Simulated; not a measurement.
Reactions of GaH3O, SMILES `[OH][GaH2]`.

Calculated with an electronic-structure code (gas phase, PBE0-D4/def2-TZVP geometries, no zero-point term in ΔE). CCSD(T)/CBS adds triple-zeta CCSD(T) − MP2 to the extrapolated MP2 energy (def2 sets, frozen cores). This one scheme is used for every species. DFT in def2-TZVPP. B3LYP here is the variant with VWN-RPA as its local correlation; programs differ in this. For Ga, Se outer-core shells are correlated without core-valence functions, which leaves a few kJ/mol of doubt a bond. Scalar relativity is left out up to krypton. Each species was taken in one conformer, which may not be the lowest. Close contacts that the SMILES don't draw, and that count in the energies: Si···N 2.29 Å in `FC1NC[SiH2]1`; Si···N 2.31 Å in `C1NC[SiH2]1`; O···Ga 2.22 Å in `C[C](C)([GaH2])CO`.

```
                                                      reaction  CCSD(T)/CBS(def2) (kJ/mol)
                 `[OH][GaH2]` + `C[SeH]` → `C[Se][GaH2]` + H₂O                         -50
`[OH][GaH2]` + `FC1NC[SiH2]1` → `[OH][GaH][F]` + `C1NC[SiH2]1`                           ?
                 `[OH][GaH2]` + `CBBF` → `C[BH][GaH2]` + `OBF`                         -92
     `[OH][GaH2]` + `CC(C)(C)CO` → `C[C](C)([GaH2])CO` + CH₃OH                         132
                       `[OH][GaH2]` + H₂S → `[SH][GaH2]` + H₂O                         -37
```

**Question.** Fill in the missing values. (Estimate.)

**Answer.** The program gave: `[OH][GaH2]` + `FC1NC[SiH2]1` → `[OH][GaH][F]` + `C1NC[SiH2]1`: -148.5 kJ/mol.

Largest T1 diagnostic: 0.015, for `[OH][GaH2]`.

Wall-clock times of runs on species here (3 to 18 atoms): PBE0-D4/def2-TZVPP single point (15 runs), 0.2 to 4.4 s each on 2 to 4 threads, plus one NVIDIA H100 GPU for 2 of the runs; PBE0-D4/def2-TZVP vibrational analysis (12 runs), 0.8 s to 3.2 min each on 2 to 4 threads. They ran on various AMD EPYC and Arm Neoverse processors (where recorded). Some hosts and some GPUs were shared, and the program was a development build.
